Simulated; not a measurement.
Program: an electronic-structure code. Geometries: PBE0-D4/def2-TZVP. ΔE: electronic, gas phase. CCSD(T)/CBS adds triple-zeta CCSD(T) − MP2 to the extrapolated MP2 energy (def2 sets, frozen cores).

`CN(C)[SiH3]` + `CC1C=N1` → `CC1=NC1C` + `CN[SiH3]`  (formal exchange of groups at a C–N bond)

`CN(C)[SiH3]`:

Cartesian coordinates in Å:
```
C 0.579 -1.123 0.755
N -0.062 -0.169 -0.117
C 0.742 0.206 -1.254
Si -1.305 0.863 0.465
H 1.502 -0.731 1.209
H 0.845 -2.031 0.199
H -0.095 -1.414 1.564
H 1.010 -0.681 -1.842
H 1.678 0.708 -0.967
H 0.186 0.882 -1.908
H -0.841 2.033 1.275
H -2.202 0.054 1.332
H -2.038 1.404 -0.711
```

`CC1C=N1`:

```xyz
9

C     0.143   -1.040   -0.369
C    -0.356    0.144    0.403
C     0.210    1.465    0.276
N    -0.853    1.363   -0.370
H    -0.689   -1.675   -0.689
H     0.690   -0.724   -1.259
H     0.811   -1.652    0.244
H    -0.934   -0.088    1.296
H     0.977    2.206    0.470
```

`CC1=NC1C`:

Cartesian coordinates in Å:
```
C 0.118 1.885 -0.626
C 0.167 0.739 0.289
N -0.112 0.428 1.467
C 0.458 -0.651 0.553
C -0.438 -1.775 0.122
H 1.122 2.112 -0.994
H -0.496 1.643 -1.497
H -0.292 2.763 -0.125
H 1.486 -0.936 0.777
H -0.063 -2.251 -0.788
H -0.500 -2.544 0.897
H -1.450 -1.413 -0.075
```

`CN[SiH3]`:

Z-matrix (Å, degrees):
```
C
N 1 1.447
H 1 1.093 2 109.5
H 1 1.094 2 110.9 3 -117.8
H 1 1.098 2 113.8 3 120.2
Si 2 1.716 1 123.0 3 -36.9
H 2 1.007 1 113.6 3 170.5
H 6 1.486 2 107.4 1 175.3
H 6 1.488 2 108.6 1 55.3
H 6 1.496 2 115.3 1 -64.3
```

| species | CCSD(T)/def2-TZVPP energy (Eh) |
| --- | --- |
| `CN(C)[SiH3]` | -425.20102 |
| `CC1C=N1` | -171.69840 |
| `CC1=NC1C` | -210.95141 |
| `CN[SiH3]` | -385.97073 |

**Question.** Work out ΔE.

**Answer.** ΔE = (-210.95141) + (-385.97073) − (-425.20102) − (-171.69840) = -0.02272 Eh = -59.7 kJ/mol. CCSD(T)/CBS gives -61.1 kJ/mol.

Largest T1 diagnostic among the species: 0.011.

In def2-TZVPP, CCSD(T) changes the Hartree–Fock value by +8.3 kJ/mol (the triples alone add +1.1 kJ/mol) and MP2 changes it by +5.4 kJ/mol. The D4 term adds +3.7 kJ/mol with B3LYP and +1.9 kJ/mol with PBE0; it sums over pairs of atoms, weighted by their polarisabilities, and B3LYP, whose exchange is more repulsive, gets the larger term.

B3LYP here is the variant with VWN-RPA as its local correlation; programs differ in this.

Wall-clock times of runs on species here (9 to 13 atoms): PBE0-D4/def2-TZVPP single point (4 runs), 2 to 5.5 s each; PBE0-D4/def2-TZVP relaxation (4 runs), 14 to 33 s each; CCSD(T)/def2-TZVPP single point (4 runs), 53 s to 2 min each; PBE0-D4/def2-TZVP vibrational analysis (3 runs), 97 s to 2.8 min each. They ran on 2 to 4 threads of various Arm Neoverse and Intel Xeon processors (where recorded). Some hosts were shared, and the program was a development build.
